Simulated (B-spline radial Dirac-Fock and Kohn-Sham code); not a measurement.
Level of theory: Dirac-Fock (average of configuration) total-energy differences with a finite nucleus, the Breit interaction including its frequency dependence, and self-energy and vacuum-polarisation corrections; a B-spline atomic structure program. Free atoms and ions in their tabulated ground configurations, energies from the vacuum level.

**Question.** Order these levels by binding energy, lowest first.
A. Fe⁴⁺ 2p3/2
B. I⁺ 3d3/2
C. At⁶⁺ 4d3/2
D. Os⁷⁺ 4p1/2
E. Md⁷⁺ 5s
F. Cs⁺ 3d3/2

**Answer.** E (599.6 eV), C (612.4 eV), B (650.2 eV), D (668.2 eV), F (751.8 eV), A (790.8 eV).

Values without a named source are computed, but for edge energies of neutral atoms, which are taken from tables.
